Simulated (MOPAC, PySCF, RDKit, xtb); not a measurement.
Constitutional and geometric isomers with formula C3H5N. Isolated molecules, 0 K electronic values unless said otherwise. One relaxed conformer stands for each flexible species; it need not be the lowest. Strings in code marks are SMILES.

Quantity: electronic energy of isomers of C3H5N relative to `CCC#N`, in eV. Semi-empirical values (MOPAC) are differences of heats of formation. Force-field values (RDKit) are differences of steric energies, which aren't made for comparing isomers with other bonds.

Level 1: PBE-D3(BJ)/def2-TZVP // B3LYP-D3(BJ)/def2-TZVP (PySCF)
Level 2: GFN2-xTB (xtb)
Level 3: MMFF94, relaxed from the DFT geometry (RDKit)
Level 4: PM3 // B3LYP-D3(BJ)/def2-TZVP (MOPAC)

```tsv
species	level 2	level 3	level 4
`C1=CNC1`	0.89	0.429	1.36
`C#CCN`	1.42	-0.417	1.22
`NC1=CC1`	1.75	0.86	2.14
`CC=C=N`	0.69	-0.45	0.93
`C=C=NC`	0.57	-0.271	1.14
`CC#CN`	1.00	-0.44	1.04
`N=C1CC1`	0.85	0.54	1.38
`C=CN=C` (C–C–N–C torsion 180°)	0.79	0.143	0.93
```

### Question
What does level 1 give for each, and how far do the other levels lie from it on average?

### Answer

- `C1=CNC1`: 1.56
- `C#CCN`: 1.77
- `NC1=CC1`: 1.98
- `CC=C=N`: 0.86
- `C=C=NC`: 1.06
- `CC#CN`: 1.49
- `N=C1CC1`: 1.43
- `C=CN=C` (C–C–N–C torsion 180°): 1.01
Mean absolute difference from level 1, which has limits of its own, over these rows (drawn at random from the members that have all these levels): level 2 0.401 eV, level 3 1.35 eV, level 4 0.205 eV.
